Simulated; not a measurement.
Gas-phase electronic energies from the program, PBE0-D4/def2-TZVP geometries. CCSD(T)/CBS is the MP2 limit (def2-TZVPP, def2-QZVPP) plus CCSD(T) − MP2 in def2-TZVPP, frozen cores. Functionals use def2-TZVPP. B3LYP here is the variant with VWN-RPA as its local correlation; programs differ in this. For Br outer-core shells are correlated without core-valence functions, which leaves a few kJ/mol of doubt a bond. Scalar relativity is left out up to krypton. One conformer a species, not always the lowest.

`[AlH2][BH][Al]([Cl])[Br]` + `CCO` → `O[BH][AlH2]` + `C[CH2][Al]([Cl])[Br]`  (formal exchange of groups at a B–Al bond)

| level | ΔE (kJ/mol) | difference from CCSD(T)/CBS |
| --- | --- | --- |
| revPBE-D4 | -198.9 | 10.0 |
| r2SCAN-D4 | -206.3 | 2.6 |
| B97M-V | -201.7 | 7.2 |
| r2SCANh-D4 | -207.0 | 1.9 |
| BHLYP-D4 | -208.1 | 0.8 |
| CAM-B3LYP-D4 | -212.5 | -3.6 |
| B3LYP | -206.6 | 2.3 |
| r2SCAN0 | -207.4 | 1.5 |
| BHLYP | -207.0 | 1.9 |
| LC-ωPBE | -208.1 | 0.8 |
| RPA@PBE/def2-TZVPP | -204.9 | 4.0 |
| HF/def2-SVP | -200.2 | 8.7 |
| MP2/def2-SVP | -227.8 | -18.9 |
| HF/def2-QZVPP | -198.3 | 10.6 |
| HF/CBS(def2) | -198.4 | 10.5 |
| MP2/CBS(def2) | -222.4 | -13.5 |
| CCSD(T)/CBS | -208.9 | 0 |

Largest T1 diagnostic among the species: 0.014.

In def2-TZVPP, CCSD(T) changes the Hartree–Fock value by −10.3 kJ/mol (the triples alone add −1.8 kJ/mol) and MP2 changes it by −23.8 kJ/mol. Leaving LDA and LC-ωPBE aside and taking each functional with its dispersion term where it has one, the values, not all of them listed here, spread over 15.7 kJ/mol, from ωB97M-V to revPBE-D4. LDA lies −8.0 kJ/mol from PBE without D4.

CCSD(T)/CBS has its own doubt, a few kJ/mol and more with outer-core shells, so smaller differences from it don't rank the levels.

Wall-clock times of runs on species here (7 to 10 atoms): LC-wPBE/def2-TZVPP single point (2 runs), 0.75 to 1.9 s each; PBE0-D4/def2-TZVPP single point (4 runs), 0.7 to 8 s each; CAM-B3LYP-D4/def2-TZVPP single point (4 runs), 0.85 to 8.5 s each; r2SCANh-D4/def2-TZVPP single point (4 runs), 1.1 to 12 s each; MP2/def2-QZVPP single point (4 runs), 3.4 to 51 s each; PBE0-D4/def2-TZVP vibrational analysis (4 runs), 17 s to 5.9 min each. They ran on 2 to 4 threads of AMD EPYC 9R45 or Arm Neoverse N1 (where recorded). Some hosts were shared with other jobs. The program was a development build.
